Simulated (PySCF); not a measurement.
33S chemical shifts

[PySCF 2.14.0 with density-fitted response routines: coordinates at the GFN2-xTB level; GIAO PBE0/pcSseg-1 shieldings; averaged over atoms made equivalent by symmetry, fast rotation or ring inversion; non-relativistic Hamiltonian; gas phase; one conformer]

Shieldings were converted by a linear fit to measured shifts: 33S (scatter 33.3 ppm rms vs sulfate, solution or neat liquid). Occasional misses reach two or three times the rms, and more in compound classes unlike the fitted ones.

**Question.** Give the 33S shifts of `[H]/N=C\C#C[C@@H]1CS[SiH2]1`, `C=C[SiH2]c1ccsn1`.

**Answer.** 
```json
{"compound": "[H]/N=C\\C#C[C@@H]1CS[SiH2]1", "environment": "sulfur bonded to C, Si, in a 4-membered ring", "δ (ppm)": "-474"}
{"compound": "C=C[SiH2]c1ccsn1", "environment": "aromatic ring sulfur", "δ (ppm)": "95"}
```

**Question.** Order these by 33S shift, lowest first.
A. CC(=C=S)C[SiH2]C#N
B. N#CC[C@H]1[SiH2]C=CS1
C. CS[SiH2]CC#CC#N
D. N#C[Si@@H]1C=CCCS1
E. S[SiH2]c1ccccn1

**Answer.** E (-622 ppm, sulfur bonded to Si, H), C (-514 ppm, sulfur bonded to C, Si), D (-448 ppm, sulfur bonded to C, Si, in a 6-membered ring), B (-167 ppm, sulfide sulfur), A (82 ppm, thione sulfur).

Run times: 7 timed runs behind this (PBE0/pcSseg-1 NMR shielding; inputs of 15 atoms) needed 31 to 67 s of wall time each (median 39 s), on one thread of Arm Neoverse N1 or Arm Neoverse V1. The hosts were shared, so the times are rough.
